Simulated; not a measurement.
Someone proposes this structure and relaxes it. [PtO]+, multiplicity 6.

```xyz
2

Pt     0.0010    -0.0233    -0.9163
O     -0.0010     0.0233     0.9163
```
Charge +1, spin multiplicity 6.

Problem. Describe the outcome of relaxing it with B3LYP (VWN5)/def2-TZVP with def2 ECPs, unrestricted as run.

Solution. After 5 energy evaluations the energy has fallen by 4.31 kcal/mol and the intended bonds are there. The end point (C∞v): minimum.

Final geometry:
Bond lengths (Å): Pt1–O2 2.002.

At this level the state lies 67.7 kcal/mol above the end found at multiplicity 4. At the end point <S²> = 8.76. Spin–orbit coupling is left out, which matters for heavy atoms. Bonds are judged by distance (1.2 times the sum of covalent radii, 1.32 for bridging hydrogen, 1.5 where pieces are held stiffly; atoms across a flat four-ring of two O, N, S or halogen bridges, and doubly bridged s-block atoms, are not joined).
